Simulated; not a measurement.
Mt, configuration [Rn] 5f14 6d7 7s2 (a chosen configuration; the ground configuration is not known).

All-electron calculation, scalar-relativistic Kohn-Sham, BLYP, spin-polarised, spherical densities, finite nucleus; open shells are filled with parallel spins first (spin-orbit coupling, left out, can overturn this in heavy ions); Fermi nuclear charge, rms radius 6.02 fm (estimated from 0.836 A^(1/3) + 0.57 fm). Program: a radial shooting solver on a logarithmic mesh with Libxc functionals.

Energy parts (hartree):
total: -43590.9489
kinetic: 56381.6111
electron-nucleus: -114997.3559
Hartree: 15674.0163
exchange-correlation: -649.2205

Orbitals (lengths in bohr, moments of r in powers of bohr):
| orbital | occ. | eigenvalue (hartree) | <r> |
|---|---|---|---|
| 1s down | 1 | -6559.116 | 0.01033 |
| 1s up | 1 | -6559.116 | 0.01033 |
| 2s up | 1 | -1317.310 | 0.04335 |
| 2s down | 1 | -1317.307 | 0.04335 |
| 2p up | 3 | -1009.028 | 0.04306 |
| 2p down | 3 | -1009.025 | 0.04306 |
| 3s up | 1 | -350.1348 | 0.1129 |
| 3s down | 1 | -350.1337 | 0.1129 |
| 3p up | 3 | -267.5292 | 0.1216 |
| 3p down | 3 | -267.5281 | 0.1216 |
| 3d up | 5 | -214.3394 | 0.1120 |
| 3d down | 5 | -214.3372 | 0.1120 |
| 4s up | 1 | -98.22064 | 0.2410 |
| 4s down | 1 | -98.21806 | 0.2410 |
| 4p up | 3 | -71.45769 | 0.2683 |
| 4p down | 3 | -71.45541 | 0.2683 |
| 4d up | 5 | -51.20398 | 0.2770 |
| 4d down | 5 | -51.20125 | 0.2770 |
| 4f up | 7 | -31.96348 | 0.2639 |
| 4f down | 7 | -31.96087 | 0.2639 |
| 5s up | 1 | -24.58057 | 0.4785 |
| 5s down | 1 | -24.57434 | 0.4785 |
| 5p up | 3 | -15.75061 | 0.5508 |
| 5p down | 3 | -15.74513 | 0.5508 |
| 5d up | 5 | -8.48567 | 0.6251 |
| 5d down | 5 | -8.48029 | 0.6249 |
| 6s up | 1 | -4.11894 | 1.000 |
| 6s down | 1 | -4.09485 | 0.9974 |
| 6p up | 3 | -1.87241 | 1.262 |
| 5f up | 7 | -1.82979 | 0.7768 |
| 6p down | 3 | -1.82789 | 1.256 |
| 5f down | 7 | -1.81836 | 0.7742 |
| 7s up | 1 | -0.30901 | 2.671 |
| 7s down | 1 | -0.27197 | 2.756 |
| 6d up | 5 | -0.23353 | 1.972 |
| 6d down | 2 | -0.18157 | 2.028 |

The highest occupied level is 6d down at -4.941 eV. The electron density at the nucleus is 3.076e+07 e/bohr^3 (large components only). The spin density at the nucleus is 10.00 e/bohr^3 (1s -0.28, 2s -6.20, 3s 2.34, 4s 4.00, 5s -0.08, 6s -88.55, 7s 98.78).

Timing: the run behind this took 0.42 s of wall time on one thread (processor not recorded).
